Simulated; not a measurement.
Ra V, configuration [Hg] 6p4. All-electron calculation, scalar-relativistic Kohn-Sham, XLYP, spin-polarised, spherical densities, finite nucleus; open shells are filled with parallel spins first (spin-orbit coupling, left out, can overturn this in heavy ions); Fermi nuclear charge, rms radius 5.7211 fm. Program: a radial shooting solver on a logarithmic mesh with Libxc functionals.

Normalised radial functions P(r) = r R(r), r in bohr:

```
   r/bohr * 6s up (the largest magnitude, 0.934, reaches the edge; | marks zero)
  0.00185                             | *
 0.002487                             |  *
 0.003344                             |  *
 0.004496                             |  *
 0.006044                             |  *
 0.008062                             |  *
  0.01084                             | *
  0.01457                             |*
  0.01959                            *|
  0.02634                         *   |
  0.03541                        *    |
  0.04723                        *    |
  0.06351                            *|
  0.08538                             |   *
   0.1148                             |      *
   0.1543                             |   *
   0.2075                       *     |
   0.2768                   *         |
   0.3721                           * |
   0.5003                             |           *
   0.6726                             |            *
   0.9043                         *   |
    1.206      *                      |
    1.622  *                          |
     2.18            *                |
    2.931                       *     |
    3.941                            *|
    5.298                             *
```

6s up: eigenvalue -70.488 eV, 5 radial nodes at r = 0.0166, 0.0678, 0.174, 0.387, 0.856 bohr, <r> = 1.62 bohr, 90 % of the charge inside 2.30 bohr.

Time and hardware: the run behind this needed 0.33 s of wall time on one thread (processor not recorded).
